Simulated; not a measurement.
All-electron atom: Mg2+ in [Ne] (the NIST ground configuration).

Method: non-relativistic Kohn-Sham, OLYP, spin-unpolarised, spherical densities, point nucleus; computed with a radial shooting solver on a logarithmic mesh with Libxc functionals.

Energy parts (hartree):
total: -199.24280
kinetic: 198.91467
electron-nucleus: -469.98872
Hartree: 87.90411
exchange-correlation: -16.07287

Orbitals (lengths in bohr, moments of r in powers of bohr):
| orbital | occ. | eigenvalue (hartree) | <r^2> |
|---|---|---|---|
| 1s | 2 | -46.95759 | 0.02307 |
| 2s | 2 | -3.68139 | 0.5800 |
| 2p | 6 | -2.46302 | 0.5969 |

The highest occupied level is 2p at -67.022 eV. Summed over all electrons, <r^2> = 4.787 bohr^2, which gives a Langevin (diamagnetic) susceptibility term of -3.79 x 10^-6 cm^3/mol. Virial ratio -V/T = 2.00165.

Timing: the calculation behind this took 0.06 s (wall time) on one thread of Arm Neoverse N1. The host was shared with other jobs.
